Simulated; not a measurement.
Isolated molecules relaxed with PBE0-D4/def2-TZVP; ΔE leaves out vibrations. CBS: MP2 limit from def2 TZ/QZ plus the TZ coupled-cluster correction, frozen cores. This one scheme is used for every species. One conformer a species, not always the lowest.

Reaction (ligand exchange at the Si–C bond): `OC(F)[SiH2][SiH3]` + `O=CO` → `O=CO[SiH2][SiH3]` + `OCF`

```json
{"species": "`OC(F)[SiH2][SiH3]`", "CCSD/CBS(def2) energy (Eh)": "-795.32777"}
{"species": "`O=CO`", "CCSD/CBS(def2) energy (Eh)": "-189.57721"}
{"species": "`O=CO[SiH2][SiH3]`", "CCSD/CBS(def2) energy (Eh)": "-770.15625"}
{"species": "`OCF`", "CCSD/CBS(def2) energy (Eh)": "-214.79062"}
```

Work out ΔE.

ΔE = (-770.15625) + (-214.79062) − (-795.32777) − (-189.57721) = -0.04189 Eh = -26.3 kcal/mol. CCSD(T)/CBS gives -25.9 kcal/mol.

Largest T1 diagnostic among the species: 0.016.

In def2-TZVPP, CCSD(T) changes the Hartree–Fock value by +3.5 kcal/mol (the triples alone add +0.4 kcal/mol) and MP2 changes it by +2.6 kcal/mol. From PBE to PBE0 (25 % exact exchange), in def2-TZVPP and without D4, ΔE moves by −1.7 kcal/mol.

Wall-clock times of runs on species here (5 to 12 atoms): PBE0-D4/def2-TZVPP single point (4 runs), 0.9 to 3.5 s each; CCSD(T)/def2-TZVPP single point (4 runs), 7.5 s to 3.7 min each. They ran on 2 to 4 threads of AMD EPYC or Arm Neoverse V1 (where recorded). Some hosts were shared, and the program was a development build.
